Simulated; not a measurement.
CH₇B₂FOSi, SMILES `BBO[SiH](C)F`. Total charge 0; spin multiplicity 1.

```json
{"atom": "B1", "x (Å)": "0.310", "y (Å)": "-2.361", "z (Å)": "1.915"}
{"atom": "B2", "x (Å)": "-0.372", "y (Å)": "-1.451", "z (Å)": "0.692"}
{"atom": "O3", "x (Å)": "0.253", "y (Å)": "-0.400", "z (Å)": "0.097"}
{"atom": "Si4", "x (Å)": "-0.203", "y (Å)": "0.582", "z (Å)": "-1.142"}
{"atom": "C5", "x (Å)": "0.299", "y (Å)": "2.313", "z (Å)": "-0.760"}
{"atom": "F6", "x (Å)": "0.574", "y (Å)": "0.085", "z (Å)": "-2.444"}
{"atom": "H7", "x (Å)": "0.924", "y (Å)": "-3.367", "z (Å)": "1.691"}
{"atom": "H8", "x (Å)": "0.148", "y (Å)": "-2.093", "z (Å)": "3.074"}
{"atom": "H9", "x (Å)": "-1.493", "y (Å)": "-1.736", "z (Å)": "0.316"}
{"atom": "H10", "x (Å)": "-1.651", "y (Å)": "0.407", "z (Å)": "-1.402"}
{"atom": "H11", "x (Å)": "-0.221", "y (Å)": "2.675", "z (Å)": "0.130"}
{"atom": "H12", "x (Å)": "1.374", "y (Å)": "2.369", "z (Å)": "-0.575"}
{"atom": "H13", "x (Å)": "0.058", "y (Å)": "2.978", "z (Å)": "-1.592"}
```

(1) List the harmonic frequencies (cm⁻¹, unscaled) at PBE0-D4/def2-TZVP. (An estimate is asked.)

(2) Is this a minimum?

(3) Give the ideal-gas thermochemistry at 298.15 K and 1 bar (rigid rotor, harmonic oscillator; point group C1, symmetry number 1).

(4) Rotational constants (cm⁻¹)?

Results:

(1) Computed: 43, 78, 104, 145, 217, 241, 283, 310, 338, 481, 640, 706, 751, 775, 846, 851, 913, 924, 945, 973, 1124, 1177, 1286, 1383, 1443, 1444, 2240, 2469, 2570, 2636, 3055, 3141, 3144.

(2) Yes, all 33 modes are real.

(3) Zero-point energy 225.4 kJ/mol; H(298) − E = 251.9 kJ/mol; entropy 391.5 J/(mol·K), of which translation 166.8, rotation 116.2, vibration 108.5; G(298) − E = 135.2 kJ/mol. Modes under 100 cm⁻¹ are hindered rotations or soft bends, so the harmonic entropy is rough.

(4) 0.1889, 0.05007, 0.04323.

Wall times of runs on this molecule (13 atoms): PBE0-D4/def2-TZVP relaxation, 53 s; PBE0-D4/def2-TZVP vibrational analysis, 3.7 min. They ran on 4 threads of Arm Neoverse V1. The hosts were shared, so the times are rough. The program was a development build.
